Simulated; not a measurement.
Species: C₄H₂FS (charge -1, singlet). It need not be the lowest isomer of its formula. Whether it binds its extra electron was not tested at this geometry. 
Structure (B3LYP-D3(BJ)/def2-TZVP minimum search):
```
C
C 1 1.3619
H 2 1.0790 1 127.70
F 1 1.3792 2 122.22 3 0.00
C 1 1.4200 2 115.96 3 -180.00
H 5 1.0870 1 120.75 2 180.00
C 5 1.3907 6 123.31 1 180.00
S 2 1.7447 3 126.39 1 -180.00
```
Charge -1, spin multiplicity 1.

Basis-set convergence of Hartree-Fock and MP2 correlation energies (hartree) with the program. Cores are frozen in the correlated levels unless marked. Spin-orbit coupling is left out. Non-relativistic.

```csv
basis,functions,E(HF),"E(corr, MP2)"
aug-cc-pV(D+d)Z,165,-649.57558,-0.89453
aug-cc-pV(T+d)Z,331,-649.64769,-1.08419
aug-cc-pV(Q+d)Z,581,-649.66631,-1.15261
```

Extrapolating the two largest sets (X = 3 and 4) as X^-3: E(corr) = (64·(-1.15261) - 27·(-1.08419))/37 = -1.2025 Eh, an estimate of the basis-set limit. The largest set recovers 95.8 % of it, the smallest 74.4 %.
